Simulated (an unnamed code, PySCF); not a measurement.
Complex: CH2O (SMILES C=O) (first 4 atoms) with GeH4 (SMILES [GeH4]); geometry from B3LYP-D3(BJ)/def2-TZVP.
(charge 0, multiplicity 1):
```xyz
9

C      0.392    -0.276    -0.191
O      0.827     0.520     0.594
H     -0.252    -1.118     0.128
H      0.612    -0.209    -1.273
Ge    -0.148    -0.206     3.619
H     -0.714    -1.181     2.573
H     -0.634     1.217     3.326
H      1.384    -0.267     3.616
H     -0.665    -0.641     5.004
```

Monomers are frozen at their geometry in the pair; levels with a basis set take the counterpoise correction.

Correlated levels freeze the cores. Filled d and f shells under p-block atoms count as core. CBS(a, b) extrapolates the correlation energy as X⁻³ and adds the Hartree–Fock energy of set b.

Codes used: unnamed code; PySCF for the dispersion terms.

PBE/def2-TZVPPD gives -3.7 kJ/mol for the interaction energy.

Task: How do the other levels lie against it? Give each less PBE: PBE-D3(BJ)/def2-TZVPPD, r2SCAN/def2-TZVPPD, B3LYP/def2-TZVPPD, wB97M-V/def2-TZVPPD, B2PLYP/def2-TZVPPD, MP2/CBS(aug-cc-pVTZ, aug-cc-pVQZ), MP2/CBS(aug-cc-pVTZ, aug-cc-pVQZ) + ΔCCSD(T)/aug-cc-pVDZ.

Result: PBE-D3(BJ)/def2-TZVPPD -4.2; r2SCAN/def2-TZVPPD -2.1; B3LYP/def2-TZVPPD 2.8; wB97M-V/def2-TZVPPD -4.4; B2PLYP/def2-TZVPPD 0.0; MP2/CBS(aug-cc-pVTZ, aug-cc-pVQZ) -4.6; MP2/CBS(aug-cc-pVTZ, aug-cc-pVQZ) + ΔCCSD(T)/aug-cc-pVDZ -4.5 kJ/mol. 1 of 7 lie above PBE; the widest gap is to MP2/CBS(aug-cc-pVTZ, aug-cc-pVQZ).
